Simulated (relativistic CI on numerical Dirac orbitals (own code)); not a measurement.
**Calculated levels, Ds LXXXVI**

These numbers are calculated, not measured: Dirac-Coulomb-Breit CI, KLI orbitals optimised for each configuration, a model potential for QED, unscaled Slater integrals (own radial code, finite nucleus).

CI space (outside the closed core [Ne]): 3s²3p⁶3d⁷, 3s²3p⁵3d⁸, 3s²3p⁴3d⁹, 3s3p⁶3d⁸, 3p⁶3d⁹, 3s3p⁵3d⁹, 3s²3p⁶3d⁶4s, 3s²3p⁶3d⁶4p, 3s²3p⁶3d⁶4d, 3s²3p⁴3d⁸4s, 3s²3p⁵3d⁷4s, 3s²3p⁶3d⁶4f, 3s²3p⁴3d⁸4p, 3s²3p⁶3d⁵4s², 3s²3p⁵3d⁷4p, 3s²3p⁶3d⁶5s. Levels of other configurations are missing.

The lowest level is 3s²3p⁶3d⁷ ⁴F9/2, with 51 % of that term; Hund's rules for 3s²3p⁶3d⁷ give ⁴F with J = 9/2, in agreement.

```tsv
No.	Configuration	Term	J	E (eV)	%	Next component (%)	jj configuration (%)
1	3s²3p⁶3d⁷	⁴F	9/2	0.00	51	41 ²G	3d5/2^3 (100)
2	3s²3p⁶3d⁷	²P	3/2	23.82	49	30 ²D	3d5/2^3 (100)
3	3s²3p⁶3d⁷	²D	5/2	38.00	54	20 ⁴P	3d5/2^3 (100)
4	3s²3p⁶3d⁷	⁴F	7/2	443.68	79	19 ²G	3d3/2^3 3d5/2^4 (100)
5	3s²3p⁶3d⁷	⁴F	9/2	451.61	42	38 ²H	3d3/2^3 3d5/2^4 (100)
6	3s²3p⁶3d⁷	⁴P	3/2	462.04	38	33 ²D	3d3/2^3 3d5/2^4 (100)
7	3s²3p⁶3d⁷	²H	11/2	464.09	100		3d3/2^3 3d5/2^4 (100)
8	3s²3p⁶3d⁷	⁴P	5/2	466.03	51	28 ²D	3d3/2^3 3d5/2^4 (100)
9	3s²3p⁶3d⁷	²P	1/2	466.67	52	48 ⁴P	3d3/2^3 3d5/2^4 (100)
10	3s²3p⁶3d⁷	²F	7/2	480.34	65	32 ²G	3d3/2^3 3d5/2^4 (100)
11	3s²3p⁶3d⁷	²F	5/2	486.44	56	31 ²D	3d3/2^3 3d5/2^4 (100)
12	3s²3p⁶3d⁷	²D	3/2	520.20	89	8 ²P	3d3/2^3 3d5/2^4 (100)
13	3s²3p⁶3d⁷	⁴F	5/2	897.85	72	25 ²D	3d3/2^2 3d5/2^5 (100)
14	3s²3p⁶3d⁷	⁴P	3/2	906.54	37	36 ⁴F	3d3/2^2 3d5/2^5 (100)
15	3s²3p⁶3d⁷	²H	9/2	909.43	54	38 ²G	3d3/2^2 3d5/2^5 (100)
16	3s²3p⁶3d⁷	²G	7/2	913.91	49	34 ²F	3d3/2^2 3d5/2^5 (100)
17	3s²3p⁶3d⁷	⁴P	1/2	915.23	52	48 ²P	3d3/2^2 3d5/2^5 (100)
18	3s²3p⁶3d⁷	²D	5/2	959.38	62	24 ²F	3d3/2^2 3d5/2^5 (100)
19	3p⁵3d⁸(3F)	⁴G°	11/2	1032.02	84	16 ²H°	3p3/2^3 3d5/2^4 (100)
20	3p⁵3d⁸(1D)	²D°	5/2	1052.89	55	18 ⁴P°	3p3/2^3 3d5/2^4 (100)
21	3p⁵3d⁸(1D)	²F°	7/2	1055.22	52	40 ⁴D°	3p3/2^3 3d5/2^4 (100)
22	3p⁵3d⁸(3F)	⁴F°	9/2	1062.87	56	38 ²G°	3p3/2^3 3d5/2^4 (100)
23	3p⁵3d⁸(1D)	²P°	1/2	1085.83	57	27 ²S°	3p3/2^3 3d5/2^4 (100)
24	3p⁵3d⁸(3F)	²F°	7/2	1108.31	45	39 ⁴D°	3p3/2^3 3d5/2^4 (100)
25	3p⁵3d⁸(1S)	²P°	3/2	1112.14	61	13 ⁴D°	3p3/2^3 3d5/2^4 (100)
26	3p⁵3d⁸(3F)	²D°	5/2	1113.40	58	17 ²F°	3p3/2^3 3d5/2^4 (100)
27	3p⁵3d⁸(1S)	²P°	3/2	1129.93	46	28 ²D°	3p3/2^3 3d5/2^4 (99)
28	3s²3p⁶3d⁷	²D	3/2	1363.55	48	31 ⁴F	3d3/2 3d5/2^6 (100)
29	3p⁵3d⁸(3F)	⁴G°	9/2	1487.06	63	22 ²G°	3p3/2^3 3d3/2^3 3d5/2^5 (100)
30	3p⁵3d⁸(3F)	⁴F°	7/2	1496.67	33	29 ⁴D°	3p3/2^3 3d3/2^3 3d5/2^5 (100)
31	3p⁵3d⁸(3P)	⁴P°	5/2	1517.04	40	26 ²F°	3p3/2^3 3d3/2^3 3d5/2^5 (100)
32	3p⁵3d⁸(1G)	²H°	11/2	1517.50	84	16 ⁴G°	3p3/2^3 3d3/2^3 3d5/2^5 (100)
33	3p⁵3d⁸(3F)	²D°	3/2	1517.95	43	41 ⁴D°	3p3/2^3 3d3/2^3 3d5/2^5 (100)
34	3p⁵3d⁸(3F)	⁴D°	5/2	1518.63	50	22 ²F°	3p3/2^3 3d3/2^3 3d5/2^5 (100)
35	3p⁵3d⁸(3P)	²S°	1/2	1519.58	37	23 ⁴P°	3p3/2^3 3d3/2^3 3d5/2^5 (100)
36	3p⁵3d⁸(1G)	²G°	7/2	1527.07	47	36 ²F°	3p3/2^3 3d3/2^3 3d5/2^5 (100)
37	3p⁵3d⁸(3P)	²D°	5/2	1544.35	37	33 ⁴D°	3p3/2^3 3d3/2^3 3d5/2^5 (99)
38	3p⁵3d⁸(1G)	²G°	7/2	1547.81	37	25 ⁴F°	3p3/2^3 3d3/2^3 3d5/2^5 (99)
39	3p⁵3d⁸(1G)	²G°	9/2	1552.93	66	19 ²H°	3p3/2^3 3d3/2^3 3d5/2^5 (100)
40	3p⁵3d⁸(3P)	⁴S°	3/2	1553.13	38	27 ²P°	3p3/2^3 3d3/2^3 3d5/2^5 (100)
41	3p⁵3d⁸(3P)	²D°	3/2	1569.76	55	17 ⁴P°	3p3/2^3 3d3/2^3 3d5/2^5 (100)
42	3p⁵3d⁸(1G)	²F°	5/2	1575.84	74	18 ²D°	3p3/2^3 3d3/2^3 3d5/2^5 (100)
43	3p⁵3d⁸(3P)	²P°	1/2	1580.04	68	24 ⁴D°	3p3/2^3 3d3/2^3 3d5/2^5 (100)
44	3p⁵3d⁸(3F)	⁴D°	3/2	1965.84	29	27 ⁴F°	3p3/2^3 3d3/2^2 3d5/2^6 (100)
45	3p⁵3d⁸(3F)	²G°	7/2	1977.63	37	29 ²F°	3p3/2^3 3d3/2^2 3d5/2^6 (100)
```

Energies count from the lowest computed level; ° marks odd parity. Percentages are summed over parent terms; the parents shown are those of the largest component, closed shells are left out there. Filled j subshells are mostly left out of the jj labels.

The mean weight of the leading LS term, summed over parents, in these 45 levels is 54 %, and that of the leading jj configuration (from the same eigenvectors) 100 %, so jj coupling describes them better and the LS labels are nominal.

At this charge energies of transitions that change n are usually good to better than 1 %, and those within a shell (Δn = 0) to a few per cent.

LS names give the leading component of a level, which can be under half, so a name can repeat, a term be missing and a line seem to break the LS rules.

Timing: the run behind this needed 1.1 s of wall time on one thread (processor not recorded).
